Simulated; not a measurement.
Species: neutral oganesson. Configuration: [Rn] 5f14 6d10 7s2 7p6 (a chosen configuration; the ground configuration is not known). Method: scalar-relativistic Kohn-Sham, PBEsol, spin-polarised, spherical densities, point nucleus; computed with a radial shooting solver on a logarithmic mesh with Libxc functionals.

Unscreened Slater integrals over Kohn-Sham orbitals (hartree). They are taken over the spin-up orbitals.

integral,value
"F0(7p,7p)",0.33526
"F2(7p,7p)",0.18151
"F0(7p,7s)",0.39060
"G1(7p,7s)",0.17669
"F0(7p,6d)",0.41159
"F2(7p,6d)",0.13996
"G1(7p,6d)",0.053229
"G3(7p,6d)",0.044911
"F0(7p,6p)",0.42343
"F2(7p,6p)",0.10588
"G0(7p,6p)",0.015511
"G2(7p,6p)",0.021911
"F0(7s,7s)",0.50818
"F0(7s,6d)",0.57081
"G2(7s,6d)",0.19211
"F0(7s,6p)",0.60520
"G1(7s,6p)",0.085341
"F0(6d,6d)",0.69228
"F2(6d,6d)",0.37406
"F4(6d,6d)",0.25490
"F0(6d,6p)",0.77103
"F2(6d,6p)",0.39422
"G1(6d,6p)",0.45325
"G3(6d,6p)",0.28873
"F0(6p,6p)",0.89746
"F2(6p,6p)",0.49292

Run time: the calculation behind this took 0.49 s of wall time on one thread (processor not recorded).
